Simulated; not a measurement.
Cost and result for the atomization energy of `[GeH3][SiH]1CN1` (11 atoms, 11 bonds).

```xyz
11

Ge   -0.7024   -1.2893   -1.4209
Si    0.5971    0.2501   -0.1826
C    -0.0650    1.3469    1.1354
N     0.5558    0.0597    1.5431
H    -0.9695   -0.7475   -2.8355
H    -2.0435   -1.5093   -0.7074
H     0.0237   -2.6385   -1.5528
H     1.8602    0.7050   -0.8208
H    -1.1233    1.4266    1.3694
H     0.4910    2.2602    1.3448
H     1.3759    0.1361    2.1273
```

Charge 0, multiplicity 1. Correlated methods include outer-core shells of Ge, which these sets cover unevenly. Scalar relativity is left out up to krypton. Geometry: relaxed with PBE0-D4/def2-TZVP. Program: an electronic-structure code. All runs use 4 threads of an Arm Neoverse V1 on a shared host. Times are those of one run each, without the atoms' runs, and a repeat can differ threefold. Electronic energies, without spin–orbit coupling; frozen cores. CCSD(T)/CBS adds CCSD(T) − MP2 in def2-TZVPP to the MP2 limit, and its time is that of the two runs behind it. T1 = 0.013. With those shells the extrapolation isn't a true limit. B3LYP takes the VWN-RPA correlation (the form of Gaussian; ORCA's B3LYP/G).

CCSD(T)/CBS is a level of theory with its own doubt, some kJ/mol a heavy atom from the limit and from the frozen cores, so smaller differences don't rank the functionals.

```
                             level  functions  wall time  atomization (kcal/mol)  difference from CCSD(T)/CBS  per bond
   PBE-D4/def2-TZVPP (with forces)        250      2.8 s                   842.9                          8.6       0.8
                PBE0-D4/def2-TZVPP        250      3.6 s                   831.1                         -3.2      -0.3
r2SCAN-D4/def2-TZVPP (with forces)        250      5.5 s                   834.1                         -0.2       0.0
 B3LYP-D4/def2-TZVPP (with forces)        250      5.5 s                   832.2                         -2.1      -0.2
                 B2PLYP/def2-TZVPP        250        6 s                   821.5                        -12.8      -1.2
                ωB97X-V/def2-TZVPP        250        9 s                   840.2                          5.9       0.5
  ωB97M-V/def2-TZVPP (with forces)        250       13 s                   833.3                         -1.0      -0.1
                    MP2/def2-QZVPP        483       25 s                   826.9                         -7.4      -0.7
                CCSD(T)/def2-TZVPP        250      3 min                   812.0                        -22.3      -2.0
                 CCSD(T)/CBS(def2)          –    3.4 min                   834.3                          0.0       0.0
```

The D4 term adds +8.6 kcal/mol with B3LYP and +4.5 kcal/mol with PBE0; it sums over pairs of atoms, weighted by their polarisabilities, and B3LYP, whose exchange is more repulsive, gets the larger term. In def2-TZVPP, CCSD(T) changes the Hartree–Fock value by +228.1 kcal/mol (the triples alone add +12.4 kcal/mol) and MP2 changes it by +229.7 kcal/mol; breaking electron pairs costs correlation energy, which Hartree–Fock lacks. From PBE to PBE0 (25 % exact exchange), in def2-TZVPP and without D4, the atomization energy moves by −11.0 kcal/mol: exact exchange takes away binding that semilocal exchange gives to molecules.

For some Ge, Se and Sn compounds the MP2-based and the directly extrapolated limit differ by 10 to 25 kJ/mol.
